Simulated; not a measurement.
## Nudged elastic band run: ClFH5OW

The input (input.yaml):

```yaml
crystal:
  periodic: [false, false, false]
  atoms:
    - { symbol: W, position_ang: [-0.210226, -0.485304, 0.249035] }
    - { symbol: F, position_ang: [0.530755, -0.17806, 1.948912] }
    - { symbol: H, position_ang: [1.218335, 0.16903, -0.3017] }
    - { symbol: H, position_ang: [-0.061684, 1.164675, 0.089723] }
    - { symbol: O, position_ang: [-2.042375, -0.138747, 0.147005] }
    - { symbol: H, position_ang: [-2.519272, 0.567332, -0.30516] }
    - { symbol: Cl, position_ang: [0.458915, -2.369651, -0.866187] }
    - { symbol: H, position_ang: [-0.197973, 0.17945, -1.281903] }
    - { symbol: H, position_ang: [0.326427, 0.294978, 4.963975] }
magnetization:
  spin_polarized: true
  initial_magnetization: 1
basis:
  gaussian: { orbitals: def2-SVP }
hamiltonian:
  xc: pbe0
  dispersion: d4
neb:
  order_check: false
  images: 5
  f_tol: 0.03
  max_iterations: 60
  final_atoms:
    - { symbol: W, position_ang: [-0.19440345, -0.1238541, -0.10493942] }
    - { symbol: F, position_ang: [-0.53588751, -0.4914105, 2.54084507] }
    - { symbol: H, position_ang: [0.96011148, 0.55845033, 0.95165016] }
    - { symbol: H, position_ang: [0.63010983, 1.22838742, -0.68240223] }
    - { symbol: O, position_ang: [-1.97915852, 0.20334329, 0.27508462] }
    - { symbol: H, position_ang: [-2.31426577, 0.1464675, 1.1843857] }
    - { symbol: Cl, position_ang: [0.67959903, -2.23906205, -0.14330163] }
    - { symbol: H, position_ang: [-0.05022582, 0.02597046, -1.76426532] }
    - { symbol: H, position_ang: [0.30702272, -0.10458936, 2.38664304] }
  initial_path:
    images:
      - { positions_ang: [[-0.210226, -0.485304, 0.249035], [0.530755, -0.17806, 1.948912], [1.218335, 0.16903, -0.3017], [-0.061684, 1.164675, 0.089723], [-2.042375, -0.138747, 0.147005], [-2.519272, 0.567332, -0.30516], [0.458915, -2.369651, -0.866187], [-0.197973, 0.17945, -1.281903], [0.326427, 0.294978, 4.963975]] }
      - { positions_ang: [[-0.14191679, -0.31344446, 0.16711263], [0.35772099, -0.14501527, 1.99939408], [1.38372731, 0.13015722, -0.20429369], [-0.0500366, 1.35905164, 0.09077436], [-2.00994479, -0.0907293, 0.10388584], [-2.43716633, 0.32014675, 0.11521287], [0.31410934, -2.36519855, -0.61787373], [-0.13837611, 0.15953832, -1.42605165], [0.22478497, 0.14919665, 4.41553929]] }
      - { positions_ang: [[-0.07360757, -0.14158492, 0.08519026], [0.18468699, -0.11197054, 2.04987616], [1.54911962, 0.09128444, -0.10688738], [-0.03838919, 1.55342829, 0.09182571], [-1.97751459, -0.04271161, 0.06076669], [-2.35506066, 0.0729615, 0.53558574], [0.16930368, -2.36074611, -0.36956045], [-0.07877921, 0.13962665, -1.57020031], [0.12314293, 0.0034153, 3.86710358]] }
      - { positions_ang: [[-0.00529836, 0.03027462, 0.00326789], [0.01165298, -0.07892581, 2.10035824], [1.71451192, 0.05241166, -0.00948107], [-0.02674179, 1.74780493, 0.09287707], [-1.94508438, 0.00530609, 0.01764753], [-2.27295499, -0.17422375, 0.95595861], [0.02449803, -2.35629366, -0.12124718], [-0.01918232, 0.11971497, -1.71434896], [0.0215009, -0.14236605, 3.31866787]] }
      - { positions_ang: [[-0.06833339, -0.02110162, -0.03280121], [-0.17086052, -0.2164207, 2.24718718], [1.46304511, 0.22109122, 0.31089601], [0.19220875, 1.57466576, -0.16554937], [-1.95644243, 0.07131849, 0.1034599], [-2.28672525, -0.06732667, 1.03210097], [0.24286503, -2.31721646, -0.12859866], [-0.02953015, 0.0884668, -1.73098775], [0.11667484, -0.12977382, 3.00799292]] }
      - { positions_ang: [[-0.13136842, -0.07247786, -0.06887032], [-0.35337401, -0.3539156, 2.39401613], [1.2115783, 0.38977078, 0.63127309], [0.41115929, 1.40152659, -0.4239758], [-1.96780047, 0.13733089, 0.18927226], [-2.30049551, 0.03957041, 1.10824334], [0.46123203, -2.27813926, -0.13595014], [-0.03987798, 0.05721863, -1.74762653], [0.21184878, -0.11718159, 2.69731798]] }
      - { positions_ang: [[-0.19440345, -0.1238541, -0.10493942], [-0.53588751, -0.4914105, 2.54084507], [0.96011148, 0.55845033, 0.95165016], [0.63010983, 1.22838742, -0.68240223], [-1.97915852, 0.20334329, 0.27508462], [-2.31426577, 0.1464675, 1.1843857], [0.67959903, -2.23906205, -0.14330163], [-0.05022582, 0.02597046, -1.76426532], [0.30702272, -0.10458936, 2.38664304]] }
```

Launched with:

```bash
$ dft run input.yaml --threads 4 --pin off --max-ram 5120MiB --backend cpu --events-out ev --progress --plain --runs-dir out
```

Output, in part (warnings, iteration lines):

```
NEB end point (image 0): max|allowed force component| = 1.596e-2 eV/Å (the criterion of neb.relax_end_points is 1.000e-2)
NEB end point (image 6): max|allowed force component| = 1.526e-2 eV/Å (the criterion of neb.relax_end_points is 1.000e-2)
NEB iter   1: max|band force component| = 6.494e1 eV/Å  barrier→ = 10.8154 eV  barrier← = 12.3493 eV  Δτ_max = 0.2000 Å  (490 SCF iters)
NEB iter   2: max|band force component| = 1.243e1 eV/Å  barrier→ = 2.7324 eV  barrier← = 4.2663 eV  Δτ_max = 0.2000 Å  (269 SCF iters)
NEB iter   3: max|band force component| = 6.786e0 eV/Å  barrier→ = 1.5479 eV  barrier← = 3.0818 eV  Δτ_max = 0.2000 Å  (236 SCF iters)
NEB iter   4: max|band force component| = 1.708e0 eV/Å  barrier→ = 0.8030 eV  barrier← = 2.3369 eV  Δτ_max = 0.1918 Å  (225 SCF iters)
NEB iter   5: max|band force component| = 1.561e0 eV/Å  barrier→ = 0.5409 eV  barrier← = 2.0748 eV  Δτ_max = 0.1891 Å  (224 SCF iters)
NEB iter   6: max|band force component| = 1.317e0 eV/Å  barrier→ = 0.3464 eV  barrier← = 1.8803 eV  Δτ_max = 0.2000 Å  (220 SCF iters)
NEB iter   7: max|band force component| = 4.853e0 eV/Å  barrier→ = 0.5718 eV  barrier← = 2.1057 eV  Δτ_max = 0.0988 Å  (226 SCF iters)
NEB iter   8: max|band force component| = 1.354e0 eV/Å  barrier→ = 0.3352 eV  barrier← = 1.8691 eV  Δτ_max = 0.1981 Å  (213 SCF iters)
NEB iter   9: max|band force component| = 8.355e-1 eV/Å  barrier→ = 0.1729 eV  barrier← = 1.7068 eV  Δτ_max = 0.1989 Å  (205 SCF iters)
NEB iter  10: max|band force component| = 1.456e0 eV/Å  barrier→ = 0.1855 eV  barrier← = 1.7194 eV  Δτ_max = 0.1005 Å  (209 SCF iters)
NEB iter  11: max|band force component| = 7.505e-1 eV/Å  barrier→ = 0.1079 eV  barrier← = 1.6418 eV  Δτ_max = 0.0998 Å  (201 SCF iters)
NEB iter  12: max|band force component| = 5.022e-1 eV/Å  barrier→ = 0.0794 eV  barrier← = 1.6133 eV  CI = image 2  Δτ_max = 0.1003 Å  (202 SCF iters)
NEB iter  13: max|band force component| = 6.593e-1 eV/Å  barrier→ = 0.0785 eV  barrier← = 1.6124 eV  CI = image 2  Δτ_max = 0.0999 Å  (202 SCF iters)
NEB iter  14: max|band force component| = 5.363e-1 eV/Å  barrier→ = 0.0700 eV  barrier← = 1.6039 eV  CI = image 2  Δτ_max = 0.1984 Å  (200 SCF iters)
NEB iter  15: max|band force component| = 2.941e-1 eV/Å  barrier→ = 0.0542 eV  barrier← = 1.5881 eV  CI = image 2  Δτ_max = 0.2000 Å  (213 SCF iters)
NEB iter  16: max|band force component| = 3.553e-1 eV/Å  barrier→ = 0.0503 eV  barrier← = 1.5842 eV  CI = image 2  Δτ_max = 0.1004 Å  (213 SCF iters)
NEB iter  17: max|band force component| = 4.633e-1 eV/Å  barrier→ = 0.0431 eV  barrier← = 1.5770 eV  CI = image 2  Δτ_max = 0.0499 Å  (199 SCF iters)
NEB iter  18: max|band force component| = 4.646e-1 eV/Å  barrier→ = 0.0383 eV  barrier← = 1.5722 eV  CI = image 2  Δτ_max = 0.0500 Å  (205 SCF iters)
NEB iter  19: max|band force component| = 2.223e-1 eV/Å  barrier→ = 0.0348 eV  barrier← = 1.5688 eV  CI = image 2  Δτ_max = 0.1000 Å  (206 SCF iters)
NEB iter  20: max|band force component| = 1.741e-1 eV/Å  barrier→ = 0.0260 eV  barrier← = 1.5599 eV  CI = image 2  Δτ_max = 0.1001 Å  (203 SCF iters)
NEB iter  21: max|band force component| = 2.565e-1 eV/Å  barrier→ = 0.0224 eV  barrier← = 1.5563 eV  CI = image 2  Δτ_max = 0.0511 Å  (203 SCF iters)
NEB iter  22: max|band force component| = 9.600e-2 eV/Å  barrier→ = 0.0155 eV  barrier← = 1.5494 eV  CI = image 2  Δτ_max = 0.0996 Å  (208 SCF iters)
NEB iter  23: max|band force component| = 1.030e-1 eV/Å  barrier→ = -0.0010 eV  barrier← = 1.5329 eV  CI = image 2  Δτ_max = 0.0499 Å  (204 SCF iters)
NEB iter  24: max|band force component| = 1.582e-1 eV/Å  barrier→ = -0.0073 eV  barrier← = 1.5267 eV  CI = image 1  Δτ_max = 0.0251 Å  (205 SCF iters)
NEB iter  25: max|band force component| = 1.542e-1 eV/Å  barrier→ = -0.0070 eV  barrier← = 1.5269 eV  CI = image 1  Δτ_max = 0.0250 Å  (210 SCF iters)
NEB iter  26: max|band force component| = 1.226e-1 eV/Å  barrier→ = -0.0067 eV  barrier← = 1.5272 eV  CI = image 1  Δτ_max = 0.0501 Å  (208 SCF iters)
NEB iter  27: max|band force component| = 1.687e-1 eV/Å  barrier→ = -0.0064 eV  barrier← = 1.5275 eV  CI = image 1  Δτ_max = 0.0502 Å  (203 SCF iters)
NEB iter  28: max|band force component| = 1.414e-1 eV/Å  barrier→ = -0.0062 eV  barrier← = 1.5277 eV  CI = image 1  Δτ_max = 0.0501 Å  (201 SCF iters)
NEB iter  29: max|band force component| = 1.498e-1 eV/Å  barrier→ = -0.0060 eV  barrier← = 1.5280 eV  CI = image 1  Δτ_max = 0.0498 Å  (204 SCF iters)
NEB iter  30: max|band force component| = 1.311e-1 eV/Å  barrier→ = -0.0057 eV  barrier← = 1.5282 eV  CI = image 1  Δτ_max = 0.0499 Å  (203 SCF iters)
NEB iter  31: max|band force component| = 1.072e-1 eV/Å  barrier→ = -0.0054 eV  barrier← = 1.5285 eV  CI = image 1  Δτ_max = 0.0505 Å  (209 SCF iters)
NEB iter  32: max|band force component| = 2.417e-1 eV/Å  barrier→ = -0.0052 eV  barrier← = 1.5287 eV  CI = image 1  Δτ_max = 0.0252 Å  (207 SCF iters)
NEB iter  33: max|band force component| = 1.735e-1 eV/Å  barrier→ = -0.0049 eV  barrier← = 1.5290 eV  CI = image 1  Δτ_max = 0.0251 Å  (204 SCF iters)
NEB iter  34: max|band force component| = 1.008e-1 eV/Å  barrier→ = -0.0047 eV  barrier← = 1.5292 eV  CI = image 1  Δτ_max = 0.0506 Å  (198 SCF iters)
NEB iter  35: max|band force component| = 9.751e-2 eV/Å  barrier→ = -0.0045 eV  barrier← = 1.5294 eV  CI = image 1  Δτ_max = 0.0504 Å  (204 SCF iters)
NEB iter  36: max|band force component| = 8.592e-2 eV/Å  barrier→ = -0.0043 eV  barrier← = 1.5296 eV  CI = image 1  Δτ_max = 0.0504 Å  (202 SCF iters)
NEB iter  37: max|band force component| = 1.169e-1 eV/Å  barrier→ = -0.0042 eV  barrier← = 1.5297 eV  CI = image 1  Δτ_max = 0.0503 Å  (206 SCF iters)
NEB iter  38: max|band force component| = 8.256e-2 eV/Å  barrier→ = -0.0041 eV  barrier← = 1.5298 eV  CI = image 1  Δτ_max = 0.0503 Å  (207 SCF iters)
NEB iter  39: max|band force component| = 9.903e-2 eV/Å  barrier→ = -0.0040 eV  barrier← = 1.5299 eV  CI = image 1  Δτ_max = 0.0503 Å  (197 SCF iters)
NEB iter  40: max|band force component| = 1.202e-1 eV/Å  barrier→ = -0.0039 eV  barrier← = 1.5300 eV  CI = image 1  Δτ_max = 0.0252 Å  (191 SCF iters)
NEB iter  41: max|band force component| = 1.136e-1 eV/Å  barrier→ = -0.0038 eV  barrier← = 1.5301 eV  CI = image 1  Δτ_max = 0.0499 Å  (185 SCF iters)
NEB iter  42: max|band force component| = 1.453e-1 eV/Å  barrier→ = -0.0038 eV  barrier← = 1.5302 eV  CI = image 1  Δτ_max = 0.0250 Å  (209 SCF iters)
NEB iter  43: max|band force component| = 1.569e-1 eV/Å  barrier→ = -0.0037 eV  barrier← = 1.5303 eV  CI = image 1  Δτ_max = 0.0250 Å  (199 SCF iters)
NEB iter  44: max|band force component| = 6.790e-2 eV/Å  barrier→ = -0.0036 eV  barrier← = 1.5303 eV  CI = image 1  Δτ_max = 0.0500 Å  (200 SCF iters)
NEB iter  45: max|band force component| = 1.050e-1 eV/Å  barrier→ = -0.0034 eV  barrier← = 1.5305 eV  CI = image 1  Δτ_max = 0.0250 Å  (201 SCF iters)
NEB iter  46: max|band force component| = 7.036e-2 eV/Å  barrier→ = -0.0034 eV  barrier← = 1.5306 eV  CI = image 1  Δτ_max = 0.0499 Å  (198 SCF iters)
NEB iter  47: max|band force component| = 7.266e-2 eV/Å  barrier→ = -0.0033 eV  barrier← = 1.5306 eV  CI = image 1  Δτ_max = 0.0500 Å  (202 SCF iters)
NEB iter  48: max|band force component| = 7.460e-2 eV/Å  barrier→ = -0.0032 eV  barrier← = 1.5307 eV  CI = image 1  Δτ_max = 0.0500 Å  (202 SCF iters)
NEB iter  49: max|band force component| = 8.767e-2 eV/Å  barrier→ = -0.0032 eV  barrier← = 1.5307 eV  CI = image 1  Δτ_max = 0.0501 Å  (207 SCF iters)
NEB iter  50: max|band force component| = 1.393e-1 eV/Å  barrier→ = -0.0031 eV  barrier← = 1.5308 eV  CI = image 1  Δτ_max = 0.0503 Å  (207 SCF iters)
NEB iter  51: max|band force component| = 1.945e-1 eV/Å  barrier→ = -0.0031 eV  barrier← = 1.5308 eV  CI = image 1  Δτ_max = 0.1009 Å  (197 SCF iters)
NEB iter  52: max|band force component| = 3.056e-1 eV/Å  barrier→ = -0.0031 eV  barrier← = 1.5308 eV  CI = image 1  Δτ_max = 0.1008 Å  (203 SCF iters)
NEB iter  53: max|band force component| = 3.538e-1 eV/Å  barrier→ = -0.0030 eV  barrier← = 1.5309 eV  CI = image 1  Δτ_max = 0.1004 Å  (204 SCF iters)
NEB iter  54: max|band force component| = 3.348e-1 eV/Å  barrier→ = -0.0030 eV  barrier← = 1.5309 eV  CI = image 1  Δτ_max = 0.1016 Å  (192 SCF iters)
NEB iter  55: max|band force component| = 2.525e-1 eV/Å  barrier→ = -0.0030 eV  barrier← = 1.5310 eV  CI = image 1  Δτ_max = 0.1012 Å  (204 SCF iters)
NEB iter  56: max|band force component| = 2.522e-1 eV/Å  barrier→ = -0.0029 eV  barrier← = 1.5310 eV  CI = image 1  Δτ_max = 0.1023 Å  (201 SCF iters)
NEB iter  57: max|band force component| = 2.989e-1 eV/Å  barrier→ = -0.0028 eV  barrier← = 1.5311 eV  CI = image 1  Δτ_max = 0.1016 Å  (205 SCF iters)
NEB iter  58: max|band force component| = 4.247e-1 eV/Å  barrier→ = -0.0028 eV  barrier← = 1.5311 eV  CI = image 1  Δτ_max = 0.1008 Å  (207 SCF iters)
NEB iter  59: max|band force component| = 4.997e-1 eV/Å  barrier→ = -0.0028 eV  barrier← = 1.5312 eV  CI = image 1  Δτ_max = 0.1008 Å  (208 SCF iters)
NEB iter  60: max|band force component| = 5.929e-1 eV/Å  barrier→ = -0.0033 eV  barrier← = 1.5307 eV  CI = image 1  Δτ_max = 0.1006 Å  (204 SCF iters)
Error: NEB band did not converge after 60 iterations: max|band force component| = 5.93e-1 eV/Å (threshold 3.0e-2); raise `neb.max_iterations` in a new run, which can start from the last band evaluated (`neb.initial_path`, with `crystal.atoms` and `neb.final_atoms` set to its first and last images), …
```

The run ended unconverged. The band didn't meet its force threshold, so its energies are provisional: the largest band force was still 0.59 eV/Å, and over the last iterations the top stayed at 0.00 eV. Neighbouring images lie up to 2.5 Å apart, so the band is torn or far too coarse. Inner images lie below an end point, which means an intermediate or an end that isn't the lowest structure nearby.

Final band (atoms are numbered from 1 in the order of the input):

```json
{"image": "0", "path coordinate (Å)": "0.00", "energy (eV)": "0.000", "W1–F2 (Å)": "1.88", "F2–H9 (Å)": "3.06"}
{"image": "1", "path coordinate (Å)": "1.08", "energy (eV)": "-0.003", "W1–F2 (Å)": "1.88", "F2–H9 (Å)": "3.10"}
{"image": "2", "path coordinate (Å)": "3.51", "energy (eV)": "-0.070", "W1–F2 (Å)": "1.88", "F2–H9 (Å)": "2.64"}
{"image": "3", "path coordinate (Å)": "5.99", "energy (eV)": "-1.615", "W1–F2 (Å)": "2.39", "F2–H9 (Å)": "0.94"}
{"image": "4", "path coordinate (Å)": "8.47", "energy (eV)": "-1.060", "W1–F2 (Å)": "2.59", "F2–H9 (Å)": "0.95"}
{"image": "5", "path coordinate (Å)": "10.92", "energy (eV)": "-1.368", "W1–F2 (Å)": "3.18", "F2–H9 (Å)": "0.93"}
{"image": "6", "path coordinate (Å)": "13.14", "energy (eV)": "-1.534", "W1–F2 (Å)": "2.69", "F2–H9 (Å)": "0.94"}
```

The run took 14 min on 4 threads of Arm Neoverse V2 (shared host), peak memory 0.37 GiB.
